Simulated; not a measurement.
The mercury ion Hg49+, 31 electrons, occupied as [Ar] 3d10 4s2 4p1 (the NIST ground configuration).

Method: Dirac Kohn-Sham, PBE, spin-unpolarised, spherical densities, point nucleus; open shells fill j = l - 1/2 first; computed with a radial shooting solver on a logarithmic mesh with Libxc functionals.

Energy parts (hartree):
part                       energy
total                 -17910.8984
kinetic                20920.6297
electron-nucleus      -41890.9527
Hartree                 3332.1578
exchange-correlation    -272.7332

Orbitals (lengths in bohr, moments of r in powers of bohr; <r^-3> diverges for s and p1/2; r(max) is where P^2 peaks):
orbital  occ.  eigenvalue (hartree)      <r^2>   r(max)  <r^-3>  small-component weight
1s1/2       2             -3148.579  0.0003805  0.01022       -                9.27e-02
2s1/2       2             -635.5933   0.005715  0.05929       -                2.13e-02
2p1/2       2             -613.9886   0.004036  0.04357       -                2.14e-02
2p3/2       4             -542.1150   0.005212  0.05104   21530                1.90e-02
3s1/2       2             -218.7888    0.03589   0.1655       -                7.40e-03
3p1/2       2             -209.3244    0.03255   0.1542       -                7.33e-03
3p3/2       4             -192.7311    0.03831   0.1688    5270                6.66e-03
3d3/2       4             -177.5468    0.02900   0.1309   925.1                6.51e-03
3d5/2       6             -173.9358    0.03054   0.1349   764.6                6.33e-03
4s1/2       2             -106.5942     0.1392   0.3488       -                3.33e-03
4p1/2       1             -102.4994     0.1364   0.3432       -                3.27e-03
4p3/2       0             -96.87090     0.1529   0.3658    1841                3.06e-03
4d3/2       0             -90.53320     0.1426   0.3468   321.1                2.92e-03
4d5/2       0             -89.30314     0.1471   0.3530   263.0                2.87e-03
4f5/2       0             -82.30554     0.1188   0.2855   70.54                2.58e-03
4f7/2       0             -81.92902     0.1205   0.2878   67.68                2.56e-03
5s1/2       0             -63.12222     0.3862   0.6112       -                1.90e-03
5p1/2       0             -61.12284     0.3879   0.6120       -                1.87e-03
5p3/2       0             -58.51852     0.4232   0.6418   864.0                1.78e-03

The highest occupied level is 4p1/2 at -2789.2 eV. For comparison, the ionisation energy in NIST's Atomic Spectra Database is 2815 eV (theoretical). In exact Kohn-Sham theory the highest level is minus the ionisation energy, but local and semilocal functionals leave it too shallow, through self-interaction and a potential that decays too fast; potentials with the right tail come closer. The density falls to 0.001 e/bohr^3 at r = 0.86 bohr.

Run on one thread of a shared host, so times are rough (Arm Neoverse N1): 0.15 s of CPU time, 0.15 s wall, 15 iterations on 2476 mesh points.

Beside tabulated values, note that spin-unpolarised runs miss the spin-polarisation part of the exchange energy of open shells.
